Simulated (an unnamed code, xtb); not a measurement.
Pulling on the Si1–H4 bond in F2H2Si (SMILES F[SiH2]F) (multiplicity 1 held, fragments rigid). Energies count from the point at 1.470 Å.
Geometry at that point (charge 0, multiplicity 1):
```xyz
5

Si     0.224    -0.146     0.361
F     -0.895    -0.951    -0.435
F      0.409     1.268    -0.347
H      1.490    -0.886     0.262
H     -0.250     0.079     1.733
```

R- and RO- levels are restricted; in cc, def2 and unpolarised 6-31G sets they are followed outwards from rest. U- levels take the lowest unrestricted solution at each point, which mixes spins at long bonds. Active spaces are followed from a long bond inwards. Levels need not reach the same state.

Cores are frozen in the correlated methods.

The values were computed with the unnamed code; xtb for the GFN methods. Values without a source in brackets are computed. The GFN methods have no spin term and hold the electronic entropy of 300 K.

| level | energy at R = 4.703 Å (kJ/mol) |
|---|---|
| GFN2-xTB | 485.3 |
| U-HF/cc-pV(D+d)Z | 343.1 |
| R-MP2/cc-pV(D+d)Z | (withheld) |
| R-SCS-MP2/cc-pV(D+d)Z | 489.1 |
| U-CCSD/cc-pV(D+d)Z | 412.9 |
| R-CCSD(T)/cc-pV(D+d)Z | 382.2 |
| CASSCF(2,2)/cc-pV(D+d)Z | 380.5 |
| FIC-NEVPT4(SD) on CASSCF(2,2)/cc-pV(D+d)Z | 410.7 |
| FIC-MRCISD+Q on CASSCF(2,2)/cc-pV(D+d)Z | 413.3 |

Restricted coupled cluster breaks down at so long a bond: the R-CCSD(T) value of 382.2 kJ/mol, well below the 413.3 of FIC-MRCISD+Q, is a failure of the method and not the bond's true energy.

Task: Fill in the missing entries.

Result: 
- R-MP2/cc-pV(D+d)Z, energy at R = 4.703 Å (kJ/mol): 530.8

Doubts at one or more of the structures used: a spin-contaminated determinant (U-HF/cc-pV(D+d)Z, U-CCSD/cc-pV(D+d)Z); a restricted determinant that unrestricted orbitals would lower (R-MP2/cc-pV(D+d)Z, R-SCS-MP2/cc-pV(D+d)Z, R-CCSD(T)/cc-pV(D+d)Z); other coupled-cluster roots lie near (R-CCSD(T)/cc-pV(D+d)Z).
